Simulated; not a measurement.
Cost and result up the ladder for Ga(CNMe)H3 (C2H6GaN) (10 atoms). Total charge 0; singlet. Geometry: r2SCAN-D4/def2-SVP.

```xyz
10

Ga    1.725    1.702    0.268
C     0.241    0.244    0.034
N    -0.583   -0.574   -0.090
C    -1.580   -1.559   -0.245
H    -1.858   -1.641   -1.306
H    -2.468   -1.283    0.342
H    -1.200   -2.529    0.106
H     1.936    1.601    1.824
H     0.946    2.956   -0.278
H     2.840    1.083   -0.655
```

The program on 4 threads of Arm Neoverse V2 on a shared host. Times are rough, and most runs start from the orbitals of an earlier one. ωB97M-V/def2-TZVP serves as the yardstick here, not as an exact answer. Differences are given only for rows in sets of like size (and for xTB, whose basis is part of the method), since another set adds its own error. Binding counts from free atoms at the same level (Ga doublet, C triplet, N quartet, H doublet; other spins of the atoms weren't run), without zero-point energy or a counterpoise term.

The 6-31G sets use Cartesian d functions. Correlated methods freeze 12 core orbitals; core or outer-core shells of Ga are correlated, in sets that lack core-valence functions.

Correlated methods converge slowly with the basis.

```
                          level  functions  wall time
                       HF/6-31G         68      0.3 s
                PBE-D4/def2-SVP        104      0.7 s
               PBE0-D4/def2-SVP        104        1 s
               PBE-D4/def2-TZVP        177      1.3 s
              BLYP-D4/def2-TZVP        177      1.3 s
                  MP2/def2-TZVP        177      1.4 s
              PBE-D4/def2-TZVPD        219      1.9 s
PBE0-D4/def2-TZVP (with forces)        177      2.6 s
             PBE0-D4/def2-TZVPD        219      2.6 s
            r2SCAN-D4/def2-TZVP        177      2.7 s
           r2SCAN-D4/def2-TZVPD        219      3.8 s
               B97M-V/def2-TZVP        177      5.5 s
              ωB97M-V/def2-TZVP        177      5.5 s
             CCSD(T)/def2-TZVPP        225      4 min
```

Q: Estimate what each level gives for the binding energy per atom (eV).

A: 
| level | binding energy per atom (eV) | difference from ωB97M-V/def2-TZVP (eV) |
| --- | --- | --- |
| HF/6-31G | 2.33 | – |
| PBE-D4/def2-SVP | 3.61 | – |
| PBE0-D4/def2-SVP | 3.54 | – |
| PBE-D4/def2-TZVP | 3.58 | 0.07 |
| BLYP-D4/def2-TZVP | 3.51 | 0.00 |
| MP2/def2-TZVP | 3.42 | -0.09 |
| PBE-D4/def2-TZVPD | 3.58 | 0.07 |
| PBE0-D4/def2-TZVP (with forces) | 3.50 | -0.01 |
| PBE0-D4/def2-TZVPD | 3.51 | -0.01 |
| r2SCAN-D4/def2-TZVP | 3.51 | 0.00 |
| r2SCAN-D4/def2-TZVPD | 3.51 | 0.00 |
| B97M-V/def2-TZVP | 3.53 | 0.01 |
| ωB97M-V/def2-TZVP | 3.51 | 0.00 |
| CCSD(T)/def2-TZVPP | 3.44 | -0.07 |
